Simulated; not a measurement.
Reactions of `[SiH3][O][InH][Cl]`.

Computed with an electronic-structure code on PBE0-D4/def2-TZVP structures; ΔE is electronic, products minus reactants. CBS: MP2 limit from def2 TZ/QZ plus the TZ coupled-cluster correction, frozen cores. This one scheme is used for every species. def2 core potentials past Kr. For Ge, I, In outer-core shells are correlated without core-valence functions, which leaves a few kJ/mol of doubt a bond. Scalar relativity is left out up to krypton. One conformer a species, not always the lowest.

**Question.** Order these by ΔE at CCSD(T)/CBS, lowest first. (Best estimate.)
A. `[SiH3][O][InH][Cl]` + `O[SiH3]` → `[SiH3][O][InH][O][SiH3]` + HCl
B. `[SiH3][O][InH][Cl]` + `C[N](C)[Zn][OH]` → `C[N](C)[Zn][O][SiH3]` + `[OH][InH][Cl]`
C. `[SiH3][O][InH][Cl]` + `F[CH2][GeH3]` → `F[CH]([SiH3])[GeH3]` + `[OH][InH][Cl]`
D. `[SiH3][O][InH][Cl]` + HI → `[Cl][InH][I]` + `O[SiH3]`
E. `[SiH3][O][InH][Cl]` + CH₄ → `[CH3][InH][O][SiH3]` + HCl
F. `[SiH3][O][InH][Cl]` + `CCO` → `CC[O][InH][Cl]` + `O[SiH3]`

**Answer.** D (-95.3 kJ/mol), B (-6.9 kJ/mol), F (+15.9 kJ/mol), A (+64.4 kJ/mol), C (+113.8 kJ/mol), E (+137.9 kJ/mol).

Largest T1 diagnostic: 0.016, for `C[N](C)[Zn][OH]`.

Wall times of runs on species here: PBE0-D4/def2-TZVP vibrational analysis (14 runs), 1.5 s to 8 min each. They ran on 2 to 4 threads of various AMD EPYC, Arm Neoverse and Intel Xeon processors (where recorded), plus one NVIDIA H100 GPU for 3 of the runs. Some shared hosts and GPUs; development build.
